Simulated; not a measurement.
Basis-set extrapolation for C2H6F2OSi, SMILES `CC(O)(F)[SiH2]F` (PBE0-D4/def2-TZVP geometry, frozen core, the Gaussian-basis code of the program). Multiplicity 1, RHF reference.

```
                      def2-TZVPP   def2-QZVPP
                 HF  -642.131223  -642.156708
    MP2 correlation    -1.200901    -1.301317
CCSD(T) correlation    -1.278266      not run
```

Energies in hartree. Use E(X) = E(∞) + A·exp(−7.88·√X) for Hartree–Fock and E(X) = E(∞) + B·X^(−2.97) for correlation, with X = 3 and 4, and add CCSD(T) minus MP2 of the smaller set to the MP2 limit.

Task: What is the CCSD(T) energy at the basis-set limit?

Result: HF limit: -642.156708 + (-0.025485) × 0.13774 = -642.16022. MP2 limit: -1.301317 + (-0.100416) × 0.74074 = -1.37570. Higher-order term: -1.278266 − (-1.200901) = -0.07736. Total: -643.61328 hartree, 535.1 kJ/mol below CCSD(T)/def2-TZVPP.

Wall times of runs on this molecule (12 atoms): PBE0-D4/def2-TZVPP single point, 3.1 s; CCSD(T)/def2-TZVPP single point, 6.9 min. They ran on 4 threads of Arm Neoverse V2. The hosts were shared, so the times are rough. The program was a development build.
